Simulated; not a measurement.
All-electron atom: Hf+ in [Xe] 4f14 5d1 6s2.

Method: Dirac Kohn-Sham, LDA (Slater exchange, Perdew-Wang correlation), spin-unpolarised, spherical densities, finite nucleus; open shells are shared between the two j in proportion to 2j + 1; Fermi nuclear charge, rms radius 5.347 fm; computed with a radial shooting solver on a logarithmic mesh with Libxc functionals.

Energy parts (eV):
| part | energy |
|---|---|
| total | -410519.83 |
| kinetic | 458907.23 |
| electron-nucleus | -1021783.59 |
| Hartree | 160526.96 |
| exchange-correlation | -8170.42 |

Orbitals (lengths in bohr, moments of r in powers of bohr):
| orbital | occ. | eigenvalue (eV) | <r> | <1/r> | <r^4> | <r^2> |
|---|---|---|---|---|---|---|
| 1s1/2 | 2 | -65131.63 | 0.01900 | 83.71 | 6.642e-07 | 0.0004959 |
| 2s1/2 | 2 | -11141.33 | 0.07983 | 20.29 | 0.0001005 | 0.007593 |
| 2p1/2 | 2 | -10647.21 | 0.06614 | 20.27 | 0.00006075 | 0.005436 |
| 2p3/2 | 4 | -9456.744 | 0.07387 | 17.22 | 0.00008650 | 0.006642 |
| 3s1/2 | 2 | -2545.128 | 0.2084 | 7.442 | 0.003746 | 0.04978 |
| 3p1/2 | 2 | -2325.006 | 0.1982 | 7.363 | 0.003319 | 0.04576 |
| 3p3/2 | 4 | -2069.964 | 0.2126 | 6.576 | 0.004315 | 0.05244 |
| 3d3/2 | 4 | -1695.090 | 0.1864 | 6.470 | 0.002959 | 0.04083 |
| 3d5/2 | 6 | -1639.409 | 0.1908 | 6.282 | 0.003206 | 0.04266 |
| 4s1/2 | 2 | -519.5204 | 0.4685 | 3.124 | 0.08969 | 0.2481 |
| 4p1/2 | 2 | -429.2680 | 0.4747 | 3.016 | 0.09888 | 0.2569 |
| 4p3/2 | 4 | -370.6806 | 0.5079 | 2.739 | 0.1293 | 0.2938 |
| 4d3/2 | 4 | -221.8426 | 0.5288 | 2.520 | 0.1719 | 0.3248 |
| 4d5/2 | 6 | -211.1126 | 0.5404 | 2.453 | 0.1874 | 0.3391 |
| 4f5/2 | 6 | -27.3457 | 0.6691 | 1.936 | 0.8915 | 0.5780 |
| 4f7/2 | 8 | -25.5963 | 0.6817 | 1.905 | 0.9822 | 0.6020 |
| 5s1/2 | 2 | -76.3727 | 1.133 | 1.186 | 3.104 | 1.445 |
| 5p1/2 | 2 | -50.6292 | 1.260 | 1.054 | 5.049 | 1.803 |
| 5p3/2 | 4 | -42.6926 | 1.368 | 0.9572 | 7.070 | 2.127 |
| 5d3/2 | 0.4 | -11.2905 | 2.121 | 0.6147 | 54.45 | 5.363 |
| 5d5/2 | 0.6 | -10.7185 | 2.193 | 0.5933 | 62.20 | 5.734 |
| 6s1/2 | 2 | -12.0757 | 3.095 | 0.4092 | 173.9 | 10.77 |

The highest occupied level is 5d5/2 at -10.719 eV. For comparison, the ionisation energy in NIST's Atomic Spectra Database is 14.61 eV (theoretical). In exact Kohn-Sham theory the highest level is minus the ionisation energy, but local and semilocal functionals leave it too shallow, through self-interaction and a potential that decays too fast; potentials with the right tail come closer. The density falls to 0.001 e/bohr^3 at r = 4.57 bohr. Summed over all electrons, <r^2> = 56.81 bohr^2, which gives a Langevin (diamagnetic) susceptibility term of -45 x 10^-6 cm^3/mol. The electron density at the nucleus is 1.204e+06 e/bohr^3.

Run on one thread of a shared host, so times are rough (Arm Neoverse N1): 0.24 s of CPU time, 0.24 s wall, 16 iterations on 2360 mesh points.

Beside tabulated values, note that spin-unpolarised runs miss the spin-polarisation part of the exchange energy of open shells.
